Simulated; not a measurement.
Program: an electronic-structure code.

Input:

```yaml
crystal:
  periodic: [false, false, false]
  atoms:
    - { symbol: B, position_ang: [-0.014016, 0.09639, -0.062312] }
    - { symbol: Cl, position_ang: [0.123312, -0.144628, 1.639688] }
    - { symbol: O, position_ang: [1.03314, -0.46804, -0.888853] }
    - { symbol: H, position_ang: [1.907709, -0.789892, -0.4656] }
    - { symbol: Cl, position_ang: [-1.718233, 0.276684, -0.830311] }
basis:
  gaussian: { orbitals: STO-3G }
hamiltonian:
  xc: b3lyp
  dispersion: d4
md:
  timestep: 0.5
  n_steps: 25
  ensemble: npt_langevin
  temperature: 200.0
  initial_velocities: maxwell_boltzmann
  seed: 106281
  pressure: 1.0
```

Launched with:

```bash
$ dft run input.yaml --threads 1 --pin off --max-ram 2048MiB --backend cpu --events-out ev --progress --plain --runs-dir out
```

Task: What happens when this is run?

Result: The input was rejected before any iteration.

```
Error: invalid value for `basis.gaussian`: such a run doesn't read md.pressure; remove what it names
```

Time and hardware: the B3LYP-D4/STO-3G dynamics run behind this (5 atoms in its input) lasted 0.03 s of wall time on one thread of Intel Xeon Platinum 8259CL (Skylake/Cascade Lake). The host was shared, and the program was a development build.
